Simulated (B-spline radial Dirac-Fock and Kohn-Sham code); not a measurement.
## The L3-M45M45 Auger spectrum of Bk³⁺

System: berkelium as Bk³⁺, configuration [Rn] 5f7 7p1 (an excited configuration).

Calculated with a radial atomic solver, using Dirac-Fock ΔSCF + Breit + QED. The two-hole levels come from diagonalising the Coulomb interaction among the jj configurations; intensities are independent-particle Coulomb rates. Kinetic energies are from the vacuum level. Correlation and solid-state effects are left out. Open outer shells are spectators and are not coupled to the holes.

```tsv
kinetic energy (eV)	J	leading jj holes (weight)	leading LS term (weight)	intensity (%)
10537.5	0	M4M4 (1.00)	³P0 (0.55)	0.5
10570.0	2	M4M4 (1.00)	³F2 (0.64)	2.7
10784.2	4	M4M5 (1.00)	¹G4 (0.83)	47.2
10785.3	1	M4M5 (1.00)	³P1 (1.00)	0.5
10791.4	2	M4M5 (1.00)	³P2 (0.51)	6.1
10804.7	3	M4M5 (1.00)	³F3 (1.00)	8.0
10988.7	0	M5M5 (1.00)	¹S0 (0.55)	1.5
11016.5	2	M5M5 (1.00)	¹D2 (0.49)	7.8
11028.0	4	M5M5 (1.00)	³F4 (0.83)	25.8
```

The strongest line, by its leading LS label ¹G4, lies at 10784.2 eV. The mean weight of the leading component is 1.00 in jj and 0.71 in LS coupling, so jj labels describe these levels better.
